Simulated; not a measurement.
A set of 12 reactions (group exchange), with CCSD(T)/CBS values in kJ/mol:

```json
{"reaction": "`C[CH2][AlH][SiH3]` + `IC1CO1` → `[SiH3]C1CO1` + `C[CH2][AlH][I]`", "ΔE": "-194.6"}
{"reaction": "`O[SiH]([SiH3])[GeH3]` + `BCl` → `[SiH3]BCl` + `O[SiH2][GeH3]`", "ΔE": "19.3"}
{"reaction": "`[NH2][AlH][CH2][SiH3]` + `C[SiH2]F` → `F[SiH2]CC[SiH3]` + `[NH2][AlH2]`", "ΔE": "79.8"}
{"reaction": "`[CH3][InH][CH2]Br` + BH₃ → `BCBr` + `[CH3][InH2]`", "ΔE": "-29.3"}
{"reaction": "`B[TeH]` + `C[SiH2]F` → `F[SiH2]C[TeH]` + BH₃", "ΔE": "118.8"}
{"reaction": "`CC[SiH2]S` + `N[SiH2][AlH2]` → `N[SiH2][AlH][SiH2]S` + `CC`", "ΔE": "-31.7"}
{"reaction": "`OC(O)(O)[SiH2]F` + `[CH3][Al]([NH2])[OH]` → `[CH3][Al]([NH2])[SiH2]F` + `OC(O)(O)O`", "ΔE": "134.9"}
{"reaction": "`O[SiH2]C[TeH]` + `N[SiH](O)O` → `N[Si](O)(O)[TeH]` + `C[SiH2]O`", "ΔE": "-89.4"}
{"reaction": "`[CH3][InH][CH2]F` + `CNC#CCF` → `C[NH][InH][CH3]` + `FCC#CCF`", "ΔE": "-80.1"}
{"reaction": "`C#C[SiH2][AlH2]` + `FB[SiH3]` → `F[B]([AlH2])[SiH3]` + `C#C[SiH3]`", "ΔE": "42.1"}
{"reaction": "`FC(F)I` + `FCC(F)(F)F` → `FC(F)C(F)C(F)(F)F` + HI", "ΔE": "-18.3"}
{"reaction": "`Cl[Si](Cl)(Cl)[SeH]` + `COC` → `COC[SeH]` + `Cl[SiH](Cl)Cl`", "ΔE": "93.4"}
```

Gas-phase electronic energies from the program, PBE0-D4/def2-TZVP geometries. CBS: MP2 limit from def2 TZ/QZ plus the TZ coupled-cluster correction, frozen cores. This one scheme is used for every species. DFT in def2-TZVPP. B3LYP here is the variant with VWN-RPA as its local correlation; programs differ in this. def2 core potentials past Kr. For Br, Ge, I, In, Se, Te outer-core shells are correlated without core-valence functions, which leaves a few kJ/mol of doubt a bond. Scalar relativity is left out up to krypton. One conformer a species, not always the lowest. Close contacts that the SMILES don't draw, and that count in the energies: Br···In 3.07 Å in `[CH3][InH][CH2]Br`; Br···B 2.32 Å in `BCBr`; S···Al 2.50 Å in `N[SiH2][AlH][SiH2]S`.

(1) Give the mean, mean absolute and largest difference (level minus CCSD(T)/CBS, kJ/mol) for: PBE-D4, r2SCAN-D4, ωB97X-V, B2PLYP, B3LYP, HF/def2-TZVPP, MP2/def2-TZVPP, SCS-MP2/def2-TZVPP, CCSD(T)/def2-TZVPP, HF/def2-QZVPP, MP2/def2-QZVPP, SCS-MP2/def2-QZVPP, HF/CBS(def2), CCSD/CBS(def2). (An estimate is asked.)

The largest T1 diagnostic in the set is 0.015, for `B[TeH]` (customary mark 0.02).

CCSD(T)/CBS is a level of theory with its own doubt, and the functionals carry their triple-zeta basis error, so these figures describe this set and don't rank the functionals.

Answers

(1) The calculation gave: 
```tsv
level	mean	mean absolute	largest
PBE-D4	-0.1	13.1	24.7
r2SCAN-D4	-0.4	8.4	-17.5
ωB97X-V	-1.7	5.3	15.5
B2PLYP	0.7	3.8	10.0
B3LYP	1.3	7.3	19.4
HF/def2-TZVPP	-2.4	9.9	32.0
MP2/def2-TZVPP	0.3	2.5	-7.8
SCS-MP2/def2-TZVPP	-0.1	2.8	8.8
CCSD(T)/def2-TZVPP	-1.4	3.5	-7.5
HF/def2-QZVPP	-2.0	9.7	33.6
MP2/def2-QZVPP	1.2	3.8	12.1
SCS-MP2/def2-QZVPP	0.7	3.7	10.1
HF/CBS(def2)	-2.0	9.7	33.9
CCSD/CBS(def2)	-0.2	1.8	6.3
```

Wall-clock times of runs on species here (2 to 14 atoms): PBE-D4/def2-TZVPP single point (46 runs), 0.4 to 5.5 s each on 2 to 4 threads, plus one NVIDIA H100 GPU for one of the runs; r2SCAN-D4/def2-TZVPP single point (46 runs), 0.8 to 11 s each on 2 to 4 threads, plus one NVIDIA H100 GPU for one of the runs; wB97X-V/def2-TZVPP single point (46 runs), 0.9 to 17 s each on 2 to 4 threads, plus one NVIDIA H100 GPU for one of the runs; MP2/def2-QZVPP single point (36 runs), 3.8 to 40 s each on 2 to 4 threads, plus one NVIDIA H100 GPU for one of the runs; PBE0-D4/def2-TZVP relaxation (46 runs), 2 s to 2.7 min each on 2 to 4 threads, plus one NVIDIA H100 GPU for one of the runs; PBE0-D4/def2-TZVP vibrational analysis (35 runs), 3.1 s to 4.1 min each on 2 to 4 threads, plus one NVIDIA H100 GPU for one of the runs. They ran on various AMD EPYC, Arm Neoverse and Intel Xeon processors (where recorded). Some hosts and some GPUs were shared, and the program was a development build.
